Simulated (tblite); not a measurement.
Compound: C8H15PS.
Cartesian coordinates in Å at the GFN2-xTB level; atoms count from 1:
```xyz
25
C8H15PS angstrom
C     -3.1086    1.2995   -0.3795
C     -2.2999    0.3323   -0.7751
P     -1.1532   -0.4499    0.4020
C     -1.5563   -2.2376    0.2269
S     -1.2383    0.2190    2.2166
C      0.4900   -0.2794   -0.4496
C      0.8323    1.2087   -0.6128
C      2.3169    1.2995   -0.2732
C      2.4577    0.2985    0.8684
C      1.6065   -0.8896    0.4171
H     -3.8074    1.7867   -1.0401
H     -3.0896    1.6317    0.6484
H     -2.2811   -0.0376   -1.7922
H     -2.5577   -2.3959    0.6266
H     -1.5180   -2.5522   -0.8138
H     -0.8479   -2.8166    0.8182
H      0.4238   -0.7809   -1.4194
H      0.5978    1.5836   -1.6089
H      0.2598    1.7910    0.1168
H      2.6169    2.3064    0.0113
H      2.9192    0.9829   -1.1271
H      2.0349    0.7248    1.7787
H      3.4914    0.0154    1.0612
H      1.1978   -1.4247    1.2781
H      2.2020   -1.5915   -0.1691
```

Computed values, GFN2-xTB/tblite, gas phase, harmonic and unscaled. Against measured fundamentals such values can be off by several per cent, at times by over 20. One conformer, not necessarily the lowest.

Harmonic wavenumbers (cm⁻¹): 29.1, 50.7, 66.7, 127.9, 138.3, 143.7, 160.0, 203.9, 212.2, 249.7, 294.7, 325.8, 386.7, 519.5, 545.9, 583.8, 615.5, 697.1, 726.5, 771.1, 839.3, 844.7, 859.8, 876.7, 903.9, 935.8, 957.5, 973.4, 979.5, 993.2, 1006.3, 1050.7, 1081.0, 1101.0, 1124.6, 1164.7, 1205.6, 1212.3, 1219.3, 1223.5, 1253.0, 1295.4, 1303.5, 1313.5, 1318.7, 1323.9, 1376.0, 1415.6, 1429.9, 1472.6, 1475.7, 1483.3, 1497.3, 1659.6, 2916.6, 2936.4, 2953.6, 2975.2, 2977.8, 2995.2, 2996.1, 2998.4, 3003.0, 3008.0, 3010.6, 3017.1, 3031.5, 3069.8, 3108.1.

A = 1411, B = 728.9, C = 683.8 MHz; mass 174.063 u (most abundant isotopes); point group C1, symmetry number 1.

Question: What is the zero-point energy?

Answer: Half the sum of the wavenumbers: 46009 cm⁻¹ = 131.54 kcal/mol.

Question: Entropy at 500 K, 1 bar (ideal gas, RRHO, classical rotation)?

Answer: Translation 43.96, rotation 32.04, vibration 67.32: S = 143.3 cal/(mol K).

Question: And Cp and H(500 K) − H(0)?

Answer: Cp = 72.58 cal/(mol K), of which vibrations give 64.63 (their classical limit is 69 R = 137.1); H(500 K) − H(0) = 20.71 kcal/mol without the zero-point energy, 16.73 from vibrations.

Question: How do the functions run with temperature in this model?

Answer: 
```tsv
T (K)	S (cal/(mol K))	Cp (cal/(mol K))	H − H(0) (kcal/mol)	G − H(0) (kcal/mol)	ln q(vib)
100	76.7	23.4	1.56	-6.11	2.93
200	96.4	34.7	4.47	-14.82	6.69
300	112.9	47.7	8.57	-25.29	10.22
800	183.2	96.8	46.44	-100.12	26.85
1000	206.0	107.4	66.92	-139.09	32.97
```

q(vib) and H(0) count from the zero-point level.

Question: Which modes carry the vibrational entropy at 500 K?

Answer: 29.1 cm⁻¹: 6.92; 50.7 cm⁻¹: 5.81; 66.7 cm⁻¹: 5.27; 127.9 cm⁻¹: 3.98; 138.3 cm⁻¹: 3.83; 143.7 cm⁻¹: 3.76 cal/(mol K); the other 63 give 37.75 together.

Question: What must be added to the electronic energy to get the Gibbs energy at 500 K and 1 bar?

Answer: ZPE + [H(500 K) − H(0)] − T·S = 131.54 + 20.71 − 71.66 = 80.59 kcal/mol.

Question: Blend soft modes into free rotors: weight 1/[1 + (100 cm⁻¹/ν̃)⁴] for the oscillator and the rest for a rotor with moment μB/(μ + B), μ = h/(8π²ν), B = 10⁻⁴⁴ kg m². What vibrational entropy results?

Answer: 61.43 cal/(mol K) in place of 67.32, which changes −T·S at 500 K by +2.95 kcal/mol.

Hindered rotation and anharmonicity are outside this model. Other conformers, if any are populated, would add a mixing term that is left out. The structure is chiral; the term R ln 2 for an equal mix with its mirror image is left out.

Run time: the GFN2-xTB harmonic vibrations run behind this (25 atoms in its input) took 1.6 s of wall time on one thread of Arm Neoverse V1. The host was shared with other jobs, which can slow a run.
